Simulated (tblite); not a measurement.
Question: Give a GFN2-xTB geometry of `[O][C@H]1C[C@@H]([SiH2]F)C1` [radical]. (Doublet state.)

Answer: 
```xyz
15
C4H8FOSi angstrom
O     -2.660   -0.251   -0.585
C     -1.711    0.293    0.089
C     -0.672   -0.665    0.851
C      0.428    0.288    0.390
Si     1.978   -0.514   -0.376
F      1.478   -1.541   -1.503
C     -0.513    1.005   -0.597
H     -2.096    0.938    0.907
H     -0.682   -1.628    0.350
H     -0.801   -0.799    1.922
H      0.706    0.963    1.201
H      2.770    0.481   -1.082
H      2.683   -1.328    0.602
H     -0.492    2.092   -0.562
H     -0.420    0.674   -1.629
```

Any rigid rotation of these coordinates is as good. Atoms count from 1 in this order. The 4-membered ring C2–C3–C4–C7 has internal angles of 87.2° to 92.6° (sum 357°, against 360° for a flat polygon); it is puckered, 0.08 Å rms from its mean plane, widest ring torsion 13°. The 4 C–C bonds span 1.526 Å (C3–C4, drawn single) to 1.606 Å (C2–C3, drawn single), a spread of 0.080 Å. Si5 (silicon bonded to C, F and 2 H) is distorted tetrahedral (angles from 105.3° to 116.5°).

Bonds between heavy atoms (Å): O1–C2 1.284, C2–C3 1.606, C3–C4 1.526, C4–Si5 1.906, Si5–F6 1.605, C4–C7 1.540, C2–C7 1.554.

The geometry is computed with GFN2-xTB (gas phase). This method treats the open shell by occupation alone, without spin polarisation.

Its GFN2-xTB frequencies are all real (lowest 40 cm⁻¹). Torsions: C3–C4–Si5–F6 50°, O1–C2–C3–C4 139°, C2–C3–C4–Si5 -133°, C3–C4–C7–C2 13°, O1–C2–C7–C4 -135°. 3 starts were optimised and ended at 0.00, 1.02 and 1.97 kcal/mol (GFN2-xTB); the lowest of these is shown.

One conformer stands for the species.

Wall time of the runs with 15 atoms in the input: GFN2-xTB harmonic vibrations run, 0.45 s; GFN2-xTB geometry optimisation, 0.54 s. They ran on one thread of Arm Neoverse V1. This isn't a like-for-like benchmark. The hosts were shared, so the times are rough.
